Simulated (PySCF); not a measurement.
Symmetry of computed structures. Computed, not measured: PBE0-D3(BJ)/def2-SVP geometry optimisation, gas phase (PySCF 2.14.0). The symmetry is that of the one conformer found, every atom within 0.08 Å of its image; none is proved a minimum here. The geometries of the anions come from a basis without diffuse functions.

Question: What symmetry has `[CH3:1][c:2]1[cH:3][cH:4][c:5]([CH3:6])[nH:7]1` with H–C1–C2–C3 0° (nearest H), H–C6–C5–C4 0° (nearest H)?

Answer: C2v; asymmetric top; symmetry number 2; 4 operations, which sort the 16 atoms into 8 sets; dipole 2.13 D, along b, the twofold axis; heavy atoms equivalent by symmetry: C1/C6, C2/C5, C3/C4.

Question: Point group, rotor type and polarity of `[TiH]` [quartet]?

Answer: C∞v; linear; symmetry number 1; dipole 3.03 D, along the axis.

Question: Point group, rotor type and polarity of `[N:1]#[C:2][CH:3]1[CH2:4][CH2:5][CH2:6][CH2:7]1` with C2–C3–C4–C5 103°, C3–C4–C5–C6 38°, C4–C5–C6–C7 -43°, C5–C6–C7–C3 31°?

Answer: C1; asymmetric top; symmetry number 1; this conformer is chiral (no improper operation); dipole 4.14 D; A, B, C = 5312, 1959, 1702 MHz.

Question: Point group, rotor type and polarity of `[CH3:1][S:2][c:3]1[cH:4][cH:5][c:6]([Cl:7])[cH:8][cH:9]1` with C1–S2–C3–C4 180°, H–C1–S2–C3 62° (nearest H)?

Answer: Cs; near-prolate asymmetric top; symmetry number 1; 2 operations, which sort the 16 atoms into 15 sets; dipole 2.19 D, in the ab plane, which is the mirror; A, B, C = 4102, 536.5, 475.9 MHz.

Question: What symmetry has `[CH2:1]=[CH:2][P:3](=[O:4])([CH:5]=[CH2:6])[CH:7]=[CH2:8]` with C1–C2–P3–O4 -1°, C2–P3–C5–C6 124°, C2–P3–C7–C8 -125°?

Answer: C3v; oblate symmetric top; symmetry number 3; 6 operations, which sort the 17 atoms into 7 sets; dipole 3.26 D, along the axis; heavy atoms equivalent by symmetry: C1/C6/C8, C2/C5/C7.

Question: Point group, rotor type and polarity of Cu(py)F (`[F][Cu]<-[n]1ccccc1`)?

Answer: C2v; near-prolate asymmetric top; symmetry number 2; 4 operations, which sort the 13 atoms into 9 sets; dipole 9.46 D, along a, the twofold axis; A, B, C = 5982, 752.2, 668.2 MHz.

Question: Point group, rotor type and polarity of [B(OMe)H3]- (`[H][B-]([H])([H])OC`)?

Answer: Cs; near-prolate asymmetric top; symmetry number 1; 2 operations, which sort the 9 atoms into 7 sets; dipole about the centre of mass 4.87 D, in the ab plane, which is the mirror.

Run times: 7 timed runs behind this (PBE0-D3(BJ)/def2-SVP geometry optimisation; inputs of 2 to 17 atoms) took 2.8 s to 3.9 min of wall time each (median 27 s), on one thread of various Arm Neoverse and Intel Xeon processors (where recorded). Some hosts were shared with other jobs.
